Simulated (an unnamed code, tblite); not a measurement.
Species of one formula, C$_{5}$H$_{11}$B$_{9}$MoO$_{3}$²⁻ (singlet), each relaxed with r2SCAN-D4/def2-SVP in the unnamed code.

In the def2 sets Mo takes a core potential, while STO-3G treats all electrons; there is no spin–orbit coupling. The xTB rows come from tblite. Correlated methods freeze 17 core orbitals; core or outer-core shells of Mo are correlated, in sets that lack core-valence functions. Single mean-field runs in def2-TZVP are fitted with def2-universal-jkfit. A multiply charged anion in the gas phase is held together partly by the finite basis.

A: At HF/STO-3G, PBE-D4/def2-SVP, PBE-D4/def2-TZVP, r2SCAN-D4/def2-TZVP and others the highest occupied level of the charge -2 singlet lies above zero (up to 4.76 eV). In Hartree–Fock with STO-3G the lack of diffuse functions raises the level. The electron is either unbound and held by the finite basis, or the level is raised by self-interaction error. At MP2/def2-TZVP the test of the restricted singlet for broken spin symmetry was undecided. B: At HF/STO-3G, PBE-D4/def2-SVP, PBE-D4/def2-TZVP, r2SCAN-D4/def2-TZVP and others the highest occupied level of the charge -2 singlet lies above zero (up to 4.72 eV). In Hartree–Fock with STO-3G the lack of diffuse functions raises the level. The electron is either unbound and held by the finite basis, or the level is raised by self-interaction error. At MP2/def2-TZVP the test of the restricted singlet for broken spin symmetry was undecided.

Other spin states weren't relaxed.

A: [Mo(1,7-C2B9H11)(CO)3]2- (C5H11B9MoO3²⁻)

```xyz
29

B     0.788   -1.846    1.488
B     0.221   -0.284    2.127
B    -0.928   -1.389    1.367
B     1.533   -1.524   -0.105
B    -0.986    0.352    0.975
B    -0.118   -2.156   -0.014
B     1.416    0.242   -0.433
B     0.261   -0.871   -1.197
B     1.744   -0.367    1.218
C    -1.131   -0.802   -0.221
C     0.605    0.863    0.927
C    -1.393    1.268   -2.917
C     0.440    2.888   -1.878
C    -1.975    2.709   -0.738
Mo   -0.596    1.427   -1.173
O    -1.888    1.142   -3.986
O     1.099    3.779   -2.297
O    -2.821    3.482   -0.436
H    -2.110   -1.052   -0.638
H     0.890    1.831    1.349
H     1.156   -2.736    2.226
H     0.197    0.033    3.296
H    -1.844   -1.931    1.946
H     2.455   -2.197   -0.519
H    -1.901    0.966    1.468
H    -0.483   -3.251   -0.384
H     2.379    0.813   -0.896
H     0.202   -1.278   -2.336
H     2.787   -0.109    1.780
```

B: [Mo(1,2-C2B9H11)(CO)3]2- (C₅H₁₁B₉MoO₃²⁻)

```xyz
29

B     0.6852   -0.0384   -1.3290
B    -1.1714    2.1013   -0.6956
B    -0.8388    0.7706   -1.8293
B    -2.0102    0.5605   -0.5228
B     0.1709    2.1192    0.4976
B    -1.3850    1.3757    0.9152
B     1.3462    0.8330    0.0848
B     0.1455    0.5589    1.3809
B     0.5109    1.7426   -1.2117
C    -1.1127   -0.2918    0.6722
C    -0.8104   -0.6272   -0.8505
C     0.0427   -3.3301    0.7535
C     1.8599   -1.9902    2.1880
C     2.3484   -2.5602   -0.3643
Mo    0.9269   -1.6310    0.5429
O    -0.5543   -4.3523    0.8657
O     2.4291   -2.1889    3.2071
O     3.2215   -3.1151   -0.9401
H    -1.7755   -0.9725    1.2116
H     1.2510   -0.5371   -2.2768
H    -1.7921    3.0869   -1.0362
H    -1.2517    0.6939   -2.9654
H    -3.1748    0.2865   -0.6941
H     0.5067    3.1587    1.0310
H    -1.2824   -1.5193   -1.2686
H    -2.1896    1.7330    1.7469
H     2.5188    1.0996    0.2599
H     0.2843    0.5330    2.5840
H     1.1010    2.5004   -1.9570
```

Problem. Estimate which lies lowest at each level, and how far above it the others are (kcal/mol).

Solution. 
| level | A | B |
| --- | --- | --- |
| GFN1-xTB | 0.0 | 7.2 |
| GFN2-xTB | 0.0 | 12.8 |
| HF/STO-3G | 0.0 | 23.9 |
| HF/def2-SVP | 0.0 | 18.1 |
| HF/def2-TZVP | 0.0 | 17.7 |
| PBE-D4/def2-SVP | 0.0 | 15.4 |
| PBE-D4/def2-TZVP | 0.0 | 14.9 |
| r2SCAN-D4/def2-TZVP | 0.0 | 15.4 |
| PBE0-D4/def2-SVP | 0.0 | 16.1 |
| PBE0-D4/def2-TZVP | 0.0 | 15.6 |
| BHLYP-D4/def2-TZVP | 0.0 | 17.1 |
| MP2/def2-SVP | 0.0 | 16.7 |
| MP2/def2-TZVP | 0.0 | 15.7 |
| CCSD/def2-SVP | 0.0 | 17.3 |
| CCSD(T)/def2-SVP | 0.0 | 17.0 |
Point groups (tolerance 0.1 Å): A not assigned, B Cs.

Cost (inputs of 29 atoms, on AMD EPYC 7R13), for example: PBE-D4/def2-SVP single point in the unnamed code (2 runs), 2.9 s each on one NVIDIA H100 GPU, with 2 threads; BHLYP-D4/def2-TZVP single point in the unnamed code (2 runs), 3.6 to 3.8 s each on one NVIDIA H100 GPU, with 2 threads; r2SCAN-D4/def2-TZVP single point in the unnamed code (2 runs), 4.6 to 4.7 s each on one NVIDIA H100 GPU, with 2 threads; PBE-D4/def2-TZVP single point in the unnamed code (2 runs), 4.4 to 5.5 s each on one NVIDIA H100 GPU, with 2 threads; CCSD(T)/def2-SVP single point in the unnamed code (2 runs), 28 to 35 s each on one NVIDIA H100 GPU, with 2 threads. The hosts and some GPUs were shared with other jobs. The unnamed code was a development build.
